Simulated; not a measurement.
Se4+, configuration [Ar] 3d10 4p2 (not the ground configuration).

Calculated with a radial shooting solver on a logarithmic mesh with Libxc functionals: Dirac Kohn-Sham, PBEsol, spin-unpolarised, spherical densities, finite nucleus; open shells fill j = l - 1/2 first; Fermi nuclear charge, rms radius 4.14 fm.

Energy parts (eV):
| part | energy |
|---|---|
| total | -65950.111 |
| kinetic | 67527.983 |
| electron-nucleus | -157680.653 |
| Hartree | 26507.153 |
| exchange-correlation | -2304.594 |

Orbitals (lengths in bohr, moments of r in powers of bohr):
orbital  occ.  eigenvalue (eV)      <r>   <1/r>
1s1/2       2        -12546.57  0.04410   34.54
2s1/2       2        -1659.842   0.1958   7.680
2p1/2       2        -1495.141   0.1686   7.648
2p3/2       4        -1453.416   0.1723   7.412
3s1/2       2        -267.1912   0.5736   2.500
3p1/2       2        -210.8180   0.5814   2.382
3p3/2       4        -204.9239   0.5918   2.325
3d3/2       4        -107.5069   0.6195   2.056
3d5/2       6        -106.5986   0.6235   2.042
4s1/2       0         -63.2278    1.579  0.8446
4p1/2       2         -49.9044    1.761  0.7484
4p3/2       0         -49.2086    1.784  0.7373
4d3/2       0         -30.2472    2.336  0.5578
4d5/2       0         -30.1667    2.343  0.5562
5p1/2       0         -22.0957    3.696  0.3657
5p3/2       0         -21.8821    3.729  0.3619

The highest occupied level is 4p1/2 at -49.904 eV. The configuration is held as typed, so some empty levels lie below it. The electron density at the nucleus is 3.963e+04 e/bohr^3. The density falls to 0.001 e/bohr^3 at r = 3.16 bohr.

The run behind this took 0.11 s of wall time on one thread (processor not recorded).
